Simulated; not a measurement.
Ionisation ladder of indium, from In XXIII to In XLIV. Each ion is in the ground configuration listed by NIST, and IE = E(next ion) - E(this ion). Calculated with a radial shooting solver on a logarithmic mesh with Libxc functionals: scalar-relativistic Kohn-Sham, PBE, spin-polarised, spherical densities, finite nucleus; open shells are filled with parallel spins first (spin-orbit coupling, left out, can overturn this in heavy ions); Fermi nuclear charge, rms radius 4.6156 fm.

species	configuration	E (hartree)	IE, Delta-SCF (eV)	IE, NIST (eV)	kind	error (eV)
In XXIII	[Ar] 3d9	-5652.42723	1115.0	1109	theory	+6.0
In XXIV	[Ar] 3d8	-5611.45197	1184.4	1181	theory	+3.4
In XXV	[Ar] 3d7	-5567.92446	1255.1	1255	theory	+0.1
In XXVI	[Ar] 3d6	-5521.80142	1326.7	1328	theory	-1.3
In XXVII	[Ar] 3d5	-5473.04444	1421.1	1413	theory	+8.1
In XXVIII	[Ar] 3d4	-5420.82000	1497.5	1496	theory	+1.5
In XXIX	[Ar] 3d3	-5365.78804	1575.1	1575	theory	+0.1
In XXX	[Ar] 3d2	-5307.90457	1653.8	1659	theory	-5.2
In XXXI	[Ar] 3d1	-5247.12950	1733.4	1738	theory	-4.6
In XXXII	[Ar]	-5183.42803	1980.8	1961	semi-emp.	+19.8
In XXXIII	[Ne] 3s2 3p5	-5110.63366	2051.9	2029	semi-emp.	+23.4
In XXXIV	[Ne] 3s2 3p4	-5035.22624	2122.2	2111	semi-emp.	+11.2
In XXXV	[Ne] 3s2 3p3	-4957.23675	2215.9	2207	semi-emp.	+8.9
In XXXVI	[Ne] 3s2 3p2	-4875.80447	2289.7	2317	semi-emp.	-27.3
In XXXVII	[Ne] 3s2 3p1	-4791.66110	2362.5	2373	semi-emp.	-10.5
In XXXVIII	[Ne] 3s2	-4704.84131	2556.6	2555	semi-emp.	+1.6
In XXXIX	[Ne] 3s1	-4610.88911	2636.0	2628.8	semi-emp.	+7.2
In XL	[Ne]	-4514.01842	6194.2	6126	semi-emp.	+68.2
In XLI	[He] 2s2 2p5	-4286.38729	6396.5	6331	semi-emp.	+65.5
In XLII	[He] 2s2 2p4	-4051.31948	6596.2	6554	semi-emp.	+42.2
In XLIII	[He] 2s2 2p3	-3808.91362	6868.6	6770	semi-emp.	+98.6
In XLIV	[He] 2s2 2p2	-3556.49863	7080.0	7196	semi-emp.	-116.0

Reference values: NIST Atomic Spectra Database (exp. = measured, semi-emp. = semi-empirical, theory = theoretical value adopted there). Errors are taken from the NIST values before rounding. The ionisation energy per charge of the ion left behind rises most, in proportion, at In XL ([Ne]), from 67.589 to 154.85 eV. Against the entries that are not theoretical the mean signed error is +0.3 % and the largest -1.6 %. Open shells are spherical and high-spin; term and fine-structure splittings are not resolved. Spin-orbit splitting is averaged out at the scalar-relativistic level.

Cost: 23 timed runs behind this took 0.06 to 0.12 s of wall time each (median 0.09 s), on one thread (processor not recorded).
